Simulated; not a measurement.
These are frozen-core CCSD(T)/aug-cc-pVDZ // B3LYP-D3(BJ)/def2-TZVPD run with values and carry that method's errors.

Input:
```yaml
crystal:
  periodic: [false, false, false]
  atoms:
    - { symbol: O, position_ang: [-1.800802, -0.753866, 0.248453] }
    - { symbol: C, position_ang: [-0.725595, -0.160032, 0.081193] }
    - { symbol: Al, position_ang: [1.184013, -0.6829, -0.008217] }
    - { symbol: H, position_ang: [-0.78607, 0.96674, -0.062103] }
    - { symbol: H, position_ang: [2.128455, 0.630057, -0.259327] }
basis:
  gaussian: { orbitals: aug-cc-pVDZ }
correlation:
  method: ccsd_t
total_charge: -1
magnetization:
  spin_polarized: true
  initial_magnetization: 2
```

Output:

```
WARN dft: RAYON_NUM_THREADS=2 ignored (pool sized by the plan → 2); use --threads N
Functional definition: HF
898 factors; integrals over basis functions are off by at most 1.1e-3 eV
mean field evaluation 1: about -9677.7716 eV, gradient 1.6e1 eV
mean field evaluation 2: about -9677.7727 eV, gradient 1.6e1 eV
mean field evaluation 4: about -9680.2928 eV, gradient 2.8e0 eV
mean field evaluation 8: about -9681.0056 eV, gradient 1.0e0 eV
mean field evaluation 16: about -9677.7740 eV, gradient 1.6e1 eV
mean field evaluation 32: about -9681.0308 eV, gradient 1.1e0 eV
mean field evaluation 64: about -9679.5591 eV, gradient 3.4e-1 eV
mean field evaluation 96: about -9679.5232 eV, gradient 2.5e-1 eV
mean field -9681.10264160 eV, -355.7739599918 hartree, gradient 7.4e-6 eV, S^2 2.039104; 5 other end points of the search recorded, 0 dependent functions left out
determinant -9681.10264160 eV, -355.7739599918 hartree, with singles and doubles -9692.35946102 eV, -356.1876404754 hartree
determinant -9679.56806240 eV, -355.7175652465 hartree, with singles and doubles -9690.50512700 eV, -356.1194949568 hartree
7 core orbitals not correlated
reference -9681.10264160 eV, -355.7739599918 hartree; 9, 7 occupied and 75, 77 virtual orbitals, 898 factors
second order -10.52184145 eV of doubles, -0.00000000 eV of singles
cycle   1  -11.23354372 eV  change   -3.0e-1 eV  update   3.0e-2
cycle   2  -11.25796766 eV  change   -2.4e-2 eV  update   1.1e-2
cycle   3  -11.26134975 eV  change   -3.4e-3 eV  update   7.0e-3
cycle   4  -11.26671239 eV  change   -5.4e-3 eV  update   4.1e-3
cycle   5  -11.26959353 eV  change   -2.9e-3 eV  update   2.5e-3
cycle   6  -11.27091474 eV  change   -1.3e-3 eV  update   1.5e-3
cycle   7  -11.27166256 eV  change   -7.5e-4 eV  update   7.1e-4
cycle   8  -11.27171760 eV  change   -5.5e-5 eV  update   3.2e-4
cycle   9  -11.27168908 eV  change    2.9e-5 eV  update   1.5e-4
cycle  10  -11.27166318 eV  change    2.6e-5 eV  update   7.2e-5
cycle  11  -11.27163646 eV  change    2.7e-5 eV  update   3.6e-5
cycle  12  -11.27163249 eV  change    4.0e-6 eV  update   1.7e-5
perturbative correction -0.46955561 eV, -0.0172558502 hartree
Total energy: -9692.84382970 eV, -356.2054406960 hartree
```
